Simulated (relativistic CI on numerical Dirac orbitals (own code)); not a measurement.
Ds⁴⁶⁺: sensitivity of the levels to the model

Base calculation: Dirac-Coulomb-Breit CI, separate exchange-only KLI orbitals for each configuration, model QED (radiative potential, 1s self-energy scaled to tabulated hydrogen-like ionisation energies), unscaled Slater integrals.

Configurations in the expansion (outside the closed core [Kr] 4d10): 4f¹⁴5s²5p², 4f¹⁴5s5p³, 4f¹⁴5s²5p5d, 4f¹⁴5p⁴, 4f¹⁴5s²5d², 4f¹⁴5s²5p5f, 4f¹⁴5s5p²5d, 4f¹⁴5s²5p5g, 4f¹⁴5s²5f², 4f¹⁴5s5p²5f, 4f¹⁴5p²5d², 4f¹²5s²5p⁴, 4f¹⁴5s²5d5f, 4f¹⁴5s5p²5g, 4f¹⁴5s²5p6s, 4f¹⁴5p³5d. Levels of other configurations are missing.

Variants: (1) one mean potential for all configurations. Shifts of the energy above 4f¹⁴5s²5p² ³P0, in eV, for the lowest level and the first level of each name with at least 55 % of one term (blank where a level changes its place among those of its configuration and J or its character, or is not in the variant):

```tsv
Level	Base	Δ(1)
4f¹⁴5s²5p² ³P0	0.000	0.000
4f¹⁴5s²5p² ³P1	234.536	-0.034
4f¹⁴5s²5p² ¹D2	238.049	-0.034
4f¹⁴5s²5p5d ³F°2	398.039	-0.190
4f¹⁴5s²5p² ³P2	475.499	-0.067
4f¹⁴5s²5p² ¹S0	483.570	-0.068
4f¹⁴5s5p³ ³D°3	580.913	-0.131
4f¹⁴5s5p³ ³P°0	586.020	-0.133
4f¹⁴5s5p³ ¹D°2	593.562	-0.135
4f¹⁴5s²5p5f ³G3	644.570	-0.334
4f¹⁴5s²5p5d ³P°0	647.616	-0.186
4f¹⁴5s²5p5d ³P°1	648.010	-0.186
4f¹⁴5s²5p5d ³F°4	677.658	-0.189
4f¹⁴5s²5p5d ³D°3	694.225	-0.187
```

At this charge energies of transitions that change n are usually good to better than 1 %, and those within a shell (Δn = 0) to a few per cent.

Ionisation energy from the two ground configurations alone: base 2126.83 eV.

LS names give the leading component of a level, which can be under half, so a name can repeat, a term be missing and a line seem to break the LS rules.

Cost: of two timed runs behind this, the shorter took 1 s of wall time and the longer 2.2 s, on one thread (processor not recorded).
